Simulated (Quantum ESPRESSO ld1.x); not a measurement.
The numbers below are computed, except where a source is named.
Species: the nobelium ion No3+. Configuration: [Rn] 5f13 (the NIST ground configuration). Level of theory: Dirac Kohn-Sham, LDA (Slater exchange, VWN5 correlation), spin-unpolarised, spherical densities, point nucleus; open shells are shared between the two j in proportion to 2j + 1 (ld1.x of Quantum ESPRESSO 7.5).

Unscreened Slater integrals over Kohn-Sham orbitals (hartree). Large and small components are both included. Empty in this configuration: 6d5/2, 6f5/2, 6f7/2, 7p1/2, 7p3/2.

| integral | value |
|---|---|
| F0(6f7/2,6f7/2) | 0.18457 |
| F2(6f7/2,6f7/2) | 0.099539 |
| F4(6f7/2,6f7/2) | 0.066052 |
| F6(6f7/2,6f7/2) | 0.048720 |
| F0(6f7/2,6f5/2) | 0.18564 |
| F2(6f7/2,6f5/2) | 0.10007 |
| F4(6f7/2,6f5/2) | 0.066353 |
| G2(6f7/2,6f5/2) | 0.10004 |
| G4(6f7/2,6f5/2) | 0.066343 |
| G6(6f7/2,6f5/2) | 0.048916 |
| F0(6f7/2,7p3/2) | 0.20632 |
| F2(6f7/2,7p3/2) | 0.10728 |
| G2(6f7/2,7p3/2) | 0.098442 |
| G4(6f7/2,7p3/2) | 0.067606 |
| F0(6f7/2,7p1/2) | 0.21498 |
| G4(6f7/2,7p1/2) | 0.060939 |
| F0(6f7/2,6d5/2) | 0.22747 |
| F2(6f7/2,6d5/2) | 0.076949 |
| F4(6f7/2,6d5/2) | 0.040837 |
| G1(6f7/2,6d5/2) | 0.057531 |
| G3(6f7/2,6d5/2) | 0.036289 |
| G5(6f7/2,6d5/2) | 0.025975 |
| F0(6f5/2,6f5/2) | 0.18674 |
| F2(6f5/2,6f5/2) | 0.10065 |
| F4(6f5/2,6f5/2) | 0.066696 |
| F0(6f5/2,7p3/2) | 0.20793 |
| F2(6f5/2,7p3/2) | 0.10862 |
| G2(6f5/2,7p3/2) | 0.099849 |
| G4(6f5/2,7p3/2) | 0.068652 |
| F0(6f5/2,7p1/2) | 0.21693 |
| G2(6f5/2,7p1/2) | 0.092215 |
| F0(6f5/2,6d5/2) | 0.22996 |
| F2(6f5/2,6d5/2) | 0.079316 |
| F4(6f5/2,6d5/2) | 0.042574 |
| G1(6f5/2,6d5/2) | 0.061782 |
| G3(6f5/2,6d5/2) | 0.038695 |
| G5(6f5/2,6d5/2) | 0.027609 |
| F0(7p3/2,7p3/2) | 0.24033 |
| F2(7p3/2,7p3/2) | 0.13239 |
| F0(7p3/2,7p1/2) | 0.25564 |
| G2(7p3/2,7p1/2) | 0.12841 |
| F0(7p3/2,6d5/2) | 0.28137 |
| F2(7p3/2,6d5/2) | 0.11515 |
| G1(7p3/2,6d5/2) | 0.062621 |
| G3(7p3/2,6d5/2) | 0.050700 |
| F0(7p1/2,7p1/2) | 0.27648 |
| F0(7p1/2,6d5/2) | 0.31338 |
| G3(7p1/2,6d5/2) | 0.083784 |
| F0(6d5/2,6d5/2) | 0.39309 |
| F2(6d5/2,6d5/2) | 0.21166 |
| F4(6d5/2,6d5/2) | 0.14148 |

Time and hardware: the run behind this needed 1.7 s on one thread (processor not recorded).
